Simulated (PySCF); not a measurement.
C3H9NSi2, SMILES [SiH3][SiH2]CCC#N. Atoms are numbered in the order given.

```xyz
15

N     -2.5337     0.7490    -1.3682
C     -1.9841    -0.1607    -0.9073
C     -1.2676    -1.2838    -0.2970
C     -0.6764    -0.9481     1.0874
Si     0.5255     0.5353     1.1355
Si     2.1168     0.3385    -0.5861
H     -0.4710    -1.5909    -0.9959
H     -1.9641    -2.1364    -0.2291
H     -1.4909    -0.7558     1.8056
H     -0.1361    -1.8349     1.4575
H     -0.2244     1.8151     0.9870
H      1.2071     0.5331     2.4645
H      2.8395    -0.9643    -0.4585
H      1.4400     0.3658    -1.9169
H      3.1127     1.4477    -0.5269
```
Charge 0, spin multiplicity 1.

Geometry: B3LYP-D3(BJ)/def2-SVP. The structure was generated by enumeration, and PubChem lists no compound with its InChIKey, so it may never have been made. Other conformers were not sampled.

Method: B3LYP/def2-TZVP in PySCF.

ESP charges are fitted to the potential on shells at 1.4 to 2.0 van der Waals radii. Atomic charges (e):

| atom | meta-Löwdin | IAO | ESP fit | Mulliken | Löwdin |
|---|---|---|---|---|---|
| N1 | -0.23 | -0.25 | -0.46 | 0.00 | 0.05 |
| C2 | 0.10 | 0.14 | 0.34 | -0.21 | -0.20 |
| C3 | -0.20 | -0.27 | -0.15 | -0.12 | -0.26 |
| C4 | -0.41 | -0.52 | -0.13 | -0.32 | -0.38 |
| Si5 | 0.40 | 0.50 | 0.24 | 0.20 | 0.19 |
| Si6 | 0.22 | 0.31 | 0.12 | 0.10 | 0.13 |
| H7 | 0.14 | 0.17 | 0.10 | 0.15 | 0.16 |
| H8 | 0.14 | 0.17 | 0.10 | 0.14 | 0.16 |
| H9 | 0.12 | 0.15 | 0.08 | 0.13 | 0.15 |
| H10 | 0.12 | 0.15 | 0.07 | 0.13 | 0.15 |
| H11 | -0.08 | -0.11 | -0.06 | -0.02 | -0.02 |
| H12 | -0.09 | -0.12 | -0.09 | -0.05 | -0.03 |
| H13 | -0.09 | -0.12 | -0.06 | -0.05 | -0.04 |
| H14 | -0.08 | -0.11 | -0.05 | -0.03 | -0.03 |
| H15 | -0.07 | -0.10 | -0.04 | -0.04 | -0.04 |

Computed Mayer and Wiberg (Löwdin basis) orders of the bonds:
```csv
bond,Mayer,Wiberg
N1–C2,3.07,3.33
C2–C3,0.96,1.30
C3–C4,0.95,1.22
C4–Si5,0.95,1.13
Si5–Si6,0.95,1.14
C3–H7,0.95,0.81
C3–H8,0.94,0.82
C4–H9,0.94,0.85
C4–H10,0.95,0.84
Si5–H11,0.94,0.92
Si5–H12,0.94,0.92
Si6–H13,0.94,0.96
Si6–H14,0.94,0.96
Si6–H15,0.95,0.96
```
